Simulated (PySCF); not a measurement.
[Ra(H2O)3]2+ at several levels of theory

Computed with PySCF 2.14.0 (density fitting, no spin-orbit coupling) at the geometry relaxed with PBE:

```xyz
10
[Ra(H2O)3]2+ (singlet)
Ra    0.0000    0.0000    0.0000
O     2.7401    0.0000    0.0000
H     3.3541    0.6743    0.3638
H     3.3541   -0.6744   -0.3638
O    -1.3700    2.3730    0.0000
H    -2.2610    2.5675    0.3638
H    -1.0930    3.2419   -0.3638
O    -1.3701   -2.3730    0.0000
H    -1.0930   -3.2419    0.3638
H    -2.2611   -2.5675   -0.3638
```

```
level                                           basis    state  HOMO (eV)  gap (eV)  charge on Ra1 (e)  dipole about the centre of mass (D)  largest force component (eV/Å)
  PBE    Ra CRENBL with ECP78, O def2-SVP, H def2-SVP  singlet     -15.93      6.21               1.50                                 0.00                            0.02
 BP86                                        the same  singlet     -16.04      6.50               1.51                                 0.00                            0.04
  PBE  Ra CRENBL with ECP78, O def2-TZVP, H def2-TZVP  singlet     -16.25      6.48               1.74                                 0.00                            0.45
  PBE      Ra cc-pVDZ-X2C, O x2c-SVPall, H x2c-SVPall  singlet     -15.98      6.03               1.43                                 0.00                            0.10
```

Charges are Mulliken's, which hang on the basis. The relaxation used the grid (50, 194), these runs (75, 302) or, all-electron (x2c bases, spin-free X2C Hamiltonian), (99, 590).

Problem. A further run in the first row's basis gives HOMO (eV) -17.53, gap (eV) 8.20, charge on Ra1 (e) 1.55, dipole about the centre of mass (D) 0.00, largest force component (eV/Å) 0.52. Which level was it?
A. wB97X
B. revPBE
C. B3LYP

Solution. C. The others give HOMO -15.89 eV (revPBE); -20.46 eV (wB97X).

In the first row's basis the gap widens with exact exchange: 6.2 to 6.5 eV for revPBE, PBE, BP86 (none); 8.2 eV for B3LYP (a fixed share); 13.4 eV for wB97X (rising or full at long range).

A frequency check found unstable modes (1, the lowest at -23 cm⁻¹), so the relaxed geometry is a saddle point, or these are noise.

Cost: 7 timed runs behind this (inputs of 10 atoms) took 7.7 to 64 s of wall time each (median 10 s), on 2 threads of Arm Neoverse N1. The hosts were shared, so the times are rough.
